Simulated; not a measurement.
Input (RPA@PBE/cc-pVQZ):

Input:
```yaml
crystal:
  periodic: [false, false, false]
  atoms:
    - {symbol: C, position_ang: [1.54950262, 0.03541386, -0.03666936]}
    - {symbol: C, position_ang: [0.07274314, 0.11773600, 0.06451624]}
    - {symbol: C, position_ang: [-0.96170164, 0.80437000, 0.49431824]}
    - {symbol: C, position_ang: [-1.13702037, -0.61306389, -0.30810985]}
    - {symbol: H, position_ang: [1.94832719, -0.87013057, 0.44491615]}
    - {symbol: H, position_ang: [1.89228484, 0.00110116, -1.08181019]}
    - {symbol: H, position_ang: [2.02253847, 0.90412733, 0.44170104]}
    - {symbol: H, position_ang: [-1.47315837, -1.50156545, 0.24513677]}
    - {symbol: H, position_ang: [-1.53113469, -0.60026836, -1.33427542]}
basis:
  gaussian:
    orbitals: cc-pVQZ
hamiltonian:
  xc: pbe
total_charge: -1
magnetization: {spin_polarized: false}
correlation: {method: rpa, electrons: outside_noble_gas}
```

End of the output:

```
integrals: 1.80 GiB planned
2149 factors; integrals over basis functions are off by at most 1.2e-3 eV
mean field: 3.18 GiB planned
mean field evaluation 1: about -4214.6172 eV, gradient 5.4e1 eV
mean field evaluation 2: about -4214.6141 eV, gradient 5.4e1 eV
mean field evaluation 4: about -4219.1918 eV, gradient 3.3e1 eV
mean field evaluation 8: about -4222.2375 eV, gradient 4.6e-1 eV
mean field evaluation 16: about -4222.2376 eV, gradient 1.8e-4 eV
mean field evaluation 32: about -4162.5103 eV, gradient 8.6e1 eV
mean field -4222.23758162 eV, -155.1643691892 hartree, gradient 2.6e-6 eV, S^2 0.000000; 0 other end points of the search recorded, 0 dependent functions left out
4 core orbitals not correlated
reference -4197.45846093 eV, -154.2537532995 hartree; 11, 11 occupied and 355, 355 virtual orbitals, 2149 factors
Total energy: -4229.29392664 eV, -155.4236850857 hartree
```

It need not be the lowest isomer of its formula. Whether it binds its extra electron was not tested at this geometry.
